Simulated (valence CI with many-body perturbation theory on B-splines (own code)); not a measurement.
The numbers below are computed, except where a source is named.
## Ladder of approximations for Es³⁴⁺

Method: valence CI with perturbative core correlation (CI+MBPT): five valence electrons over a frozen Dirac-Fock core [Kr] 4d10 4f14, radial functions for each j: 9 s, 9 p, 8 d, 6 f, 3 g, 1 h, with the one-electron correlation potential Σ1, the two-electron term Σ2, the three-electron term Σ3, Breit, model QED; selected CI, second order for the rest (own B-spline code, finite nucleus).

No measured spectrum was set against this ion. As an estimate, large intervals hold to a few tenths of a per cent, small ones and those within an open d or f shell to about a per cent. The list stops below the first excitations out of the core.

Each rung adds one term. CI alone is the Dirac-Coulomb CI over the frozen core; QED comes last and gives the full result, which names the levels. Energies are above (5s^2 5p1/2^2 5p3/2) J=3/2 on the same rung, in cm⁻¹.

Levels are named by their leading jj configuration (3d3/2^4 stands for four electrons in 3d with j = 3/2), which in mixed levels can hold well under half, so a name can repeat and another be missing.

```tsv
Level	CI alone	+ Σ1	+ Σ2	+ Σ3	+ Breit	Full
(5s^2 5p1/2 5p3/2^2) J=3/2	883245	889510	895090	895443	885622	885936
(5s^2 5p1/2 5p3/2^2) J=5/2	914458	920741	925429	925615	915660	915970
(5s^2 5p1/2 5p3/2^2) J=1/2	954884	961198	964582	964619	954863	955172
(5s^2 5p1/2^2 5d3/2) J=3/2	1021200	1023510	1024180	1024270	1022580	1020550
(5s^2 5p1/2^2 5d5/2) J=5/2	1226150	1229850	1227010	1227210	1223000	1221290
(5s 5p1/2^2 5p3/2^2) J=5/2	1549220	1555530	1561330	1561750	1557890	1550280
(5s 5p1/2^2 5p3/2^2) J=1/2	1636670	1643120	1644930	1645080	1641240	1633640
(5s 5p1/2^2 5p3/2^2) J=3/2	1648020	1654520	1652760	1652930	1648790	1641330
(5s^2 5p3/2^3) J=3/2	1844220	1856790	1865670	1865920	1846420	1847010
```

Question: How does the ionisation energy move along the ladder, and which term matters most?

Answer: CI alone 1167.8, + Σ1 1170.1, + Σ2 1171.1, + Σ3 1170.9, + Breit 1169.9, + QED 1169.8 eV. The largest step is Σ1, 2.3 eV. NIST lists 1180 ± 60 eV (theoretical).

The run behind this took 2.8 min on one thread of Arm Neoverse V1. The host was shared with other jobs, which can slow a run.
